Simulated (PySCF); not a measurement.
Spectra and structures to be paired. Level of theory: TDDFT wB97X-D/def2-SVPD, vertical, gas phase, core orbitals frozen in the response (PySCF). Geometries: GFN2-xTB; one conformer of each isolated species. Triplets are in the Tamm–Dancoff approximation.

A. `Fc1cccc2nsnc12`
B. `O[SiH2][SiH2][Si@H]([SiH3])P`
C. `CO/C([SiH3])=C\C(=O)Cl`
D. `C1=CC=PC=C1`
E. `C[Si@@](F)(Cl)CC(F)(F)F`

Lowest singlet levels (six at most, fewer where fewer were computed) with oscillator strengths:

1. 220 nm (f 0.082); 203 nm (f 0.086); 201 nm (f 0.114); 194 nm (f 0.130); 190 nm (f 0.005); 188 nm (f 0.065); T1 5.05 eV
2. 145 nm (f 0.050); 140 nm (f 0.062); 135 nm (f 0.060); 133 nm (f 0.095); 129 nm (f 0.027); 127 nm (f 0.006); T1 8.08 eV
3. 251 nm (f 0.002); 242 nm (f 0.018); 235 nm (f 0.133); 215 nm (f 0.000); 200 nm (f 0.269); 195 nm (f 0.000); T1 3.34 eV
4. 273 nm (f 0.000); 243 nm (f 0.438); 217 nm (f 0.003); 195 nm (f 0.015); 194 nm (f 0.001); 182 nm (f 0.009); T1 3.32 eV
5. 308 nm (f 0.057); 273 nm (f 0.000); 261 nm (f 0.194); 224 nm (f 0.001); 197 nm (f 0.568); 194 nm (f 0.019); T1 2.63 eV

**Question.** Match each spectrum to its molecule.

**Answer.** 1 = B, 2 = E, 3 = D, 4 = C, 5 = A.
- A: S1 at 4.02 eV, HOMO→LUMO (98%); Löwdin shares by element: HOMO carbon 60% or more (atoms not listed hold the other 40%); LUMO nitrogen 33%, sulfur 25%, carbon 8% or more (atoms not listed hold the other 34%); HOMO -8.89 and LUMO -1.08 eV; point group Cs, 1 of its 6 listed states under f = 0.0005.
- B: S1 at 5.62 eV, HOMO→LUMO (89%); Löwdin shares by element: HOMO phosphorus 41%, silicon 28% or more, oxygen 5% (atoms not listed hold the other 26%); LUMO silicon 72% (atoms not listed hold the other 28%); HOMO -9.22 and LUMO 0.36 eV.
- C: S1 at 4.54 eV, HOMO-1→LUMO (91%); Löwdin shares by element: HOMO carbon 51% or more, oxygen 28% (atoms not listed hold the other 21%); LUMO carbon 57% or more, oxygen 17% or more (atoms not listed hold the other 26%); HOMO -9.52 and LUMO -0.46 eV.
- D: S1 at 4.94 eV, HOMO→LUMO+1 (53%), HOMO-2→LUMO (46%); Löwdin shares by element: HOMO carbon 49% or more, phosphorus 30% (atoms not listed hold the other 21%); LUMO carbon 47% or more, phosphorus 36% (atoms not listed hold the other 17%); HOMO -8.87 and LUMO 0.20 eV; point group C2v, 2 of its 6 listed states under f = 0.0005.
- E: S1 at 8.56 eV, HOMO→LUMO+1 (79%), HOMO→LUMO (11%); Löwdin shares by element: HOMO carbon 35% or more, chlorine 34%, silicon 15% (atoms not listed hold the other 16%); LUMO chlorine 24%, silicon 24%, carbon 17% or more (atoms not listed hold the other 35%); HOMO -11.15 and LUMO 1.82 eV.

Timing: 5 timed runs behind this (TDDFT wB97X-D/def2-SVPD; inputs of 11 to 17 atoms) took 16 s to 4.1 min of wall time each (median 68 s), on one thread of various Arm Neoverse and Intel Xeon processors (where recorded). Some hosts were shared, so the times are rough.
